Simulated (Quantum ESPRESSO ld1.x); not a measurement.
Numerical settings for neutral polonium, [Hg] 6p4. Method: Dirac Kohn-Sham, PBE, spin-unpolarised, spherical densities, point nucleus; open shells fill j = l - 1/2 first; computed with ld1.x of Quantum ESPRESSO 7.5. With the defaults (dx = 0.008, xmin = -8.0, rmax = 100, beta = 0.2, tr2 = 1e-14) the mesh has 2131 points, the cycle takes 29 iterations, E = -22247.811230 hartree and the 6p3/2 eigenvalue is -0.17452 hartree. The mesh is r = exp(xmin + i dx)/Z up to rmax; beta is the mixing and tr2 the threshold. One setting is changed at a time.

dx = 0.0125: mesh points 1363; iterations 29; change of E (mhartree) -4.107; change of e(6p3/2) (mhartree) +0.006
dx = 0.02: mesh points 853; iterations 30; change of E (mhartree) -14.982; change of e(6p3/2) (mhartree) +0.022
xmin = -5: mesh points 1755; iterations 28; change of E (mhartree) -93.153; change of e(6p3/2) (mhartree) -0.001
xmin = -9: mesh points 2255; iterations 35; change of E (mhartree) +0.032; change of e(6p3/2) (mhartree) 0.000
rmax = 30: mesh points 1981; iterations 28; change of E (mhartree) 0.000; change of e(6p3/2) (mhartree) 0.000
rmax = 8: mesh points 1815; iterations 47; change of E (mhartree) -1.244; change of e(6p3/2) (mhartree) +0.329
beta = 1: mesh points 2131; iterations 13; change of E (mhartree) 0.000; change of e(6p3/2) (mhartree) 0.000
beta = 0.8: mesh points 2131; iterations 13; change of E (mhartree) -0.003; change of e(6p3/2) (mhartree) 0.000
tr2 = 1e-10: mesh points 2131; iterations 22; change of E (mhartree) -0.290; change of e(6p3/2) (mhartree) -0.002
tr2 = 0.0001: mesh points 2131; iterations 10; change of E (mhartree) -309.272; change of e(6p3/2) (mhartree) -1.126

Time and hardware: 11 timed runs behind this took 0.69 to 1.3 s of wall time each (median 1 s), on one thread (processor not recorded).
